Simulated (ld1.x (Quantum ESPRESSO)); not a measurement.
**Pseudopotential generation for boron: PAW, LDA (PZ), non-relativistic.**

The input file (ld1.x (Quantum ESPRESSO) 7.5):

```
&input
   title='B', zed=5., rel=0, dft='PZ', iswitch=3,
   config='[He] 2s1.75 2p1.25 3d-2',
   nld=3, rlderiv=4.00, eminld=-3.0, emaxld=5.0, deld=0.02
 /
 &inputp
   pseudotype=3, lpaw=.true., tm=.true., lloc=-1, rcloc=1.35,
   nlcc=.true., new_core_ps=.true., rcore=1.60,
   which_augfun='PSQ', rmatch_augfun=1.35,
   file_pseudopw='B.UPF', file_wfcaegen='ae.wfc', file_wfcncgen='nc.wfc', file_beta='beta', file_chi='chi', file_wfcusgen='us.wfc'
 /
6
2S  1  0   1.75   0.00  1.35  1.80  0.0
2S  1  0   0.00   3.05  1.35  1.80  0.0
2P  2  1   1.25   0.00  3.35  3.70  0.0
2P  2  1   0.00   4.30  3.35  3.70  0.0
3D  3  2  -2.00  -0.15  2.90  3.55  0.0
3D  3  2  -2.00   0.30  2.90  3.55  0.0
 &test
   configts(1)='2s1.75 2p1.25'
 /
```

Command:

```bash
ld1.x < B.in > B.out
```

Resulting log (shortened: banner, matrices, multipoles, cross overlaps and the repeated all-electron block are left out):

```
Program LD1 v.7.5
     --------------------------- All-electron run ----------------------------

     B

     atomic number is  5.00
     dft =PZ   lsd =0 sic =0 latt =0  beta=0.20 tr2=1.0E-14
     Exchange-correlation= PZ
                           (   1   1   0   0   0   0   0)
     mesh =1059 r(mesh) = 101.04461 a.u. xmin = -7.00 dx = 0.01250
     1 Ry =  13.60569312 eV

     n l     nl                  e(Ry)          e(Ha)          e(eV)
     1 0     1S 1( 2.00)       -13.1475        -6.5738      -178.8814
     2 0     2S 1( 1.75)        -0.6989        -0.3495        -9.5092
     2 1     2P 1( 1.25)        -0.2820        -0.1410        -3.8374

     final scf error:  5.7E-15 reached in  25 iterations

     Etot =     -48.582242 Ry,     -24.291121 Ha,    -660.995075 eV

     Ekin =      48.217041 Ry,      24.108521 Ha,     656.026267 eV
     Encl =    -112.706989 Ry,     -56.353495 Ha,   -1533.456711 eV
     Eh   =      22.930839 Ry,      11.465420 Ha,     311.989965 eV
     Exc  =      -7.023133 Ry,      -3.511567 Ha,     -95.554595 eV

     normalization and overlap integrals

     s(1S/1S) =  1.000000  <r> =   0.3322  <r2> =    0.1500  r(max) =   0.2129
     s(2S/2S) =  1.000000  <r> =   1.9621  <r2> =    4.6533  r(max) =   1.5152
     s(2P/2P) =  1.000000  <r> =   2.2768  <r2> =    6.7213  r(max) =   1.5536

     ------------------------ End of All-electron run ------------------------

     --------------------- Generating PAW atomic setup --------------------

      Generating local potential from pseudized AE potential:
      Matching radius rcloc =   1.3500

      Local pseudo, rcloc= 1.337 Estimated cut-off energy=    13.23 Ry

      Computing core charge for nlcc:

       r > 1.61 : true rho core
      Core charge pseudized with two Bessel functions
      Integrated core pseudo-charge :   0.03
      Wfc-us  2S rcutus= 1.805  Estimated cut-off energy=    14.15 Ry
      Wfc-us  2S rcutus= 1.805  Estimated cut-off energy=    29.33 Ry
      Wfc-us  2P rcutus= 3.727  Estimated cut-off energy=     5.85 Ry
      Wfc-us  2P rcutus= 3.727  Estimated cut-off energy=     6.40 Ry
      Wfc-us  3D rcutus= 3.545  Estimated cut-off energy=     8.00 Ry
      Wfc-us  3D rcutus= 3.545  Estimated cut-off energy=     8.44 Ry

     Required augmentation: PSQ   radius:    1.350000

     Q pseudized with Bessel functions
     Expected ecutrho=     198.3356 due to l1=  2   l2=  2

     Estimated PAW energy =  -10.315368 Ryd

     ------------------- End of pseudopotential generation -------------------

     Computing logarithmic derivative in   3.99216
     Computing logarithmic derivative in   3.99216
     Computing the partial wave expansion
     R is outside the sphere for l=    0 j= 0.00
     R is outside the sphere for l=    0 j= 0.00
     R is outside the sphere for l=    1 j= 0.00
     R is outside the sphere for l=    1 j= 0.00
     R is outside the sphere for l=    2 j= 0.00
     R is outside the sphere for l=    2 j= 0.00

     ---------------------- Testing the pseudopotential ----------------------

     B

     atomic number is  5.00   valence charge is  3.00
     dft = SLA  PZ   NOGX NOGC   lsd =0 sic =0 latt =0  beta=0.20 tr2=1.0E-14
     mesh =1059 r(mesh) = 101.04461 xmin = -7.00 dx = 0.01250

     n l     nl             e AE (Ry)        e PS (Ry)    De AE-PS (Ry)
     1 0     2S   1( 1.75)       -0.69891       -0.69891        0.00000
     2 1     2P   1( 1.25)       -0.28205       -0.28205       -0.00000

     eps = 1.1E-19  iter =  1

     Etot =     -48.582242 Ry,     -24.291121 Ha,    -660.995075 eV
     Etotps =   -10.315368 Ry,      -5.157684 Ha,    -140.347737 eV

     Ekin =       5.551335 Ry,       2.775668 Ha,      75.529767 eV
     Encl =     -12.797980 Ry,      -6.398990 Ha,    -174.125387 eV
     Ehrt =       3.954409 Ry,       1.977205 Ha,      53.802478 eV
     Ecxc =      -7.023133 Ry,      -3.511567 Ha,     -95.554595 eV
     (Ecc =      -0.008114 Ry,      -0.004057 Ha,      -0.110391 eV)

     ---------------------- End of pseudopotential test ----------------------
```

The ghost test of this file was not conclusive. Its overlap operator is not positive definite in a basis up to 400 Ry (lowest eigenvalue d -13.34), so the file is unfit for use: the generalised eigenproblem breaks down once the basis is large enough, and its test numbers describe a broken file.

Generation and configuration tests took about 1.8 s on one core of a shared server CPU.
